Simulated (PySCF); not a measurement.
Input of a run (PBE0-D3(BJ)/def2-SVP geometry optimisation, gas phase, def2 core potentials past Kr (PySCF 2.14.0)), started from GFN2-xTB:
```
{"job": {"xc": "PBE0", "basis": "def2-SVP", "d3": "d3bj", "grid": 1, "maxiter": 30, "shake": 0.03, "kind": "geom"}, "charge": 0, "multiplicity": 1}
W      0.061730    -0.077160     0.012250
C     -0.027310    -0.016710     2.003520
O     -0.078710    -0.011510     3.120960
C      0.109490     0.010360    -2.021220
O      0.007440    -0.012110    -3.178930
C      1.999270     0.022910    -0.001240
O      3.176500     0.007520     0.008260
C     -1.963570     0.007180    -0.022930
O     -3.152110     0.001310     0.046090
C     -0.017730     2.002610     0.033030
O     -0.043900     3.137830     0.032020
C      0.028220    -2.007730     0.018730
O     -0.068680    -3.116640    -0.028340
```

Output (energies in Eh, forces in Eh/bohr):
```
step   0  E = -745.93020261  max force = 0.122604
step   1  E = -745.96340864  max force = 0.025548
step   2  E = -745.96498391  max force = 0.011963
step   3  E = -745.96556851  max force = 0.006099
step   4  E = -745.96576063  max force = 0.002925
step   5  E = -745.96579868  max force = 0.000568
step   6  E = -745.96581711  max force = 0.000522
step   7  E = -745.96581877  max force = 0.000371
optimisation converged
```

Summarise the run.

The energy falls by 22.3 kcal/mol over 8 energy and gradient evaluations, the largest force component goes from 0.1226 to 3.7e-04 Eh/bohr, and the atoms move by 0.089 Å rms after alignment. The bond that changes most is W1–C12 (ends: tungsten bonded to 6 C; carbon bonded to O and W), which lengthens by 0.142 Å. Bonds longer at the end by more than 0.005 Å: 8 of 12; shorter: 4. Among the angles that change most is W1–C4–O5, from 172.7° to 179.9°. The energy never rose by more than 1e-6 Eh on the way. The first step brought 93 % of the lowering.

What are the final bond lengths?

W1–C2 2.072 Å, W1–C4 2.072 Å, W1–C6 2.073 Å, W1–C8 2.072 Å, W1–C10 2.072 Å, W1–C12 2.073 Å, C2–O3 1.142 Å, C4–O5 1.142 Å, C6–O7 1.142 Å, C8–O9 1.142 Å, C10–O11 1.142 Å, C12–O13 1.142 Å. Numbering counts from 1 in the input's order; the species is `[O+]#[C-]->[W](<-[C-]#[O+])(<-[C-]#[O+])(<-[C-]#[O+])(<-[C-]#[O+])<-[C-]#[O+]` (W(CO)6).

The run used 200 basis functions and 68 SCF cycles in all. Time: 6.3 min; peak memory 0.96 GiB. Hardware: Arm Neoverse N1, one thread, no GPU, shared host.

PBE0-D3(BJ)/def2-SVP frequencies: not computed here.
